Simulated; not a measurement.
Consider the cleavage of the Ga–Al bond: `[OH][Al]([GaH2])[CH2]F` + `PS` → `S[PH][GaH2]` + `[OH][AlH][CH2]F`.

Computed with an electronic-structure code on PBE0-D4/def2-TZVP structures; ΔE is electronic, products minus reactants. CBS: MP2 limit from def2 TZ/QZ plus the TZ coupled-cluster correction, frozen cores. This one scheme is used for every species. Functionals use def2-TZVPP. For Ga outer-core shells are correlated without core-valence functions, which leaves a few kJ/mol of doubt a bond. Scalar relativity is left out up to krypton. Each species was taken in one conformer, which may not be the lowest. Close contacts that the SMILES don't draw, and that count in the energies: Ga···S 2.53 Å in `S[PH][GaH2]`.

```
      level  ΔE (kJ/mol)
LDA (SPW92)        -50.6
    LC-ωPBE        -31.5
```

Q: What does CCSD(T)/CBS give? (Best estimate.)

A: the program gave: -40.4 kJ/mol. The listed levels differ from it by -10.2, 8.9 kJ/mol.

Largest T1 diagnostic among the species: 0.014.

The D4 term adds −6.4 kJ/mol with B3LYP and −2.9 kJ/mol with PBE0; it sums over pairs of atoms, weighted by their polarisabilities, and B3LYP, whose exchange is more repulsive, gets the larger term. In def2-TZVPP, CCSD(T) changes the Hartree–Fock value by −26.5 kJ/mol (the triples alone add −6.3 kJ/mol) and MP2 changes it by −35.8 kJ/mol.

CCSD(T)/CBS has its own doubt, a few kJ/mol and more with outer-core shells, so smaller differences from it don't rank the levels.

B3LYP here is the variant with VWN-RPA as its local correlation; programs differ in this.

Wall times of runs on species here (5 to 10 atoms): LC-wPBE/def2-TZVPP single point (4 runs), 1.1 to 3.3 s each; PBE0-D4/def2-TZVPP single point (4 runs), 1.1 to 3.9 s each; PBE0-D4/def2-TZVP relaxation (4 runs), 6 to 96 s each; PBE0-D4/def2-TZVP vibrational analysis (4 runs), 20 s to 3.2 min each. They ran on 2 to 4 threads of various AMD EPYC and Arm Neoverse processors. The hosts were shared, so the times are rough. The program was a development build.
